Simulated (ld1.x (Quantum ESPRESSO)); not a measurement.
# Pseudopotential generation for nobelium (No): RRKJ, PBEsol, scalar-relativistic.

* Element: No (Z = 102)
* Generator: ld1.x (Quantum ESPRESSO) 7.5
* Type: norm-conserving RRKJ (Kleinman–Bylander form)
* Functional: PBEsol
* Relativity: scalar-relativistic
* Frozen core: [Rn]
* Valence charge: 16
* Reference configuration: 5f14 7s2 7p0
* Partial waves: 7p (bound, empty): rc 4.00 bohr; 6d channel at 0.5 Ry: rc 4.20 bohr; 5f (bound): rc 1.45 bohr; 7s (bound): rc 2.90 bohr
* Local potential: the s channel
* Core correction: Bessel-smoothed model core, default radius (core density twice the valence density)
* rho0: 0.001

Task: Does the generator finish with these settings?

Result: No. ld1.x (Quantum ESPRESSO) 7.5 stopped with "compute_phi: phi has nodes before r_c": the RRKJ expansion in Bessel functions gave a pseudo-wave with a node inside its radius. Before that it printed "This function has    1 nodes for 0 < r <    4.158".

The calculation behind this lasted 0.26 s of wall time on one thread (processor not recorded).
